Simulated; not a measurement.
Pa23+, 68 electrons, occupied as [Xe] 4f14.

Method: non-relativistic Kohn-Sham, TPSS, spin-polarised, spherical densities, point nucleus; meta-GGA in the generalised Kohn-Sham scheme; relativity is left out, which matters for an element this heavy; computed with a radial shooting solver on a logarithmic mesh with Libxc functionals.

Energy parts (hartree):
total: -24815.3472
kinetic: 24811.1969
electron-nucleus: -57501.1660
Hartree: 8280.5608
exchange-correlation: -405.9389

Orbitals (lengths in bohr, moments of r in powers of bohr; r(90%) holds 90 % of the orbital's charge):
orbital,occ.,eigenvalue (hartree),r(90%)
1s,2,-3630.572,0.0295
2s,2,-644.4605,0.106
2p,6,-623.7710,0.0946
3s,2,-176.2662,0.252
3p,6,-166.2114,0.244
3d,10,-147.5290,0.219
4s,2,-58.29458,0.524
4p,6,-53.65719,0.529
4d,10,-45.05385,0.536
4f,14,-33.19245,0.537
5s,2,-25.90110,0.998
5p,6,-23.97227,1.03

The highest occupied level is 5p at -652.32 eV. The electron density at the nucleus is 5.439e+05 e/bohr^3. Summed over all electrons, <r^2> = 10.03 bohr^2, which gives a Langevin (diamagnetic) susceptibility term of -7.94 x 10^-6 cm^3/mol. The density falls to 0.001 e/bohr^3 at r = 1.65 bohr. For comparison, the ionisation energy in NIST's Atomic Spectra Database is 690 eV (theoretical). In exact Kohn-Sham theory the highest level is minus the ionisation energy, but local and semilocal functionals leave it too shallow, through self-interaction and a potential that decays too fast; potentials with the right tail come closer. Virial ratio -V/T = 2.00017.

The run behind this needed 0.25 s on one thread (processor not recorded).
